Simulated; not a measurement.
Lr95+, 8 electrons, occupied as [He] 2s2 2p4 (the NIST ground configuration).

All-electron calculation, Dirac Kohn-Sham, exchange-only PBE, spin-unpolarised, spherical densities, finite nucleus; open shells fill j = l - 1/2 first; Fermi nuclear charge, rms radius 5.95 fm (estimated from 0.836 A^(1/3) + 0.57 fm). Program: a radial shooting solver on a logarithmic mesh with Libxc functionals.

Energy parts (hartree):
| part | energy |
|---|---|
| total | -21432.1637 |
| kinetic | 31501.0996 |
| electron-nucleus | -53659.1157 |
| Hartree | 915.6285 |
| exchange | -189.7760 |

Orbitals (lengths in bohr, moments of r in powers of bohr; r(max) is where P^2 peaks):
orbital  occ.  eigenvalue (hartree)      <r^2>    r(max)
1s1/2       2             -6075.436  0.0001864  0.006490
2s1/2       2             -1505.990   0.002595   0.04001
2p1/2       2             -1483.543   0.001716   0.02729
2p3/2       2             -1220.087   0.002774   0.03747
3s1/2       0             -622.3029    0.01478    0.1086
3p1/2       0             -614.8822    0.01275   0.09867
3p3/2       0             -539.1699    0.01694    0.1160

The highest occupied level is 2p3/2 at -33200 eV. Summed over all electrons, <r^2> = 0.01454 bohr^2, which gives a Langevin (diamagnetic) susceptibility term of -0.0115 x 10^-6 cm^3/mol. For comparison, the ionisation energy in NIST's Atomic Spectra Database is 33400 eV (theoretical). In exact Kohn-Sham theory the highest level is minus the ionisation energy, but local and semilocal functionals leave it too shallow, through self-interaction and a potential that decays too fast; potentials with the right tail come closer. The density falls to 0.001 e/bohr^3 at r = 0.22 bohr.

Beside tabulated values, note that spin-unpolarised runs miss the spin-polarisation part of the exchange energy of open shells.

The run behind this took 0.03 s on one thread (processor not recorded).
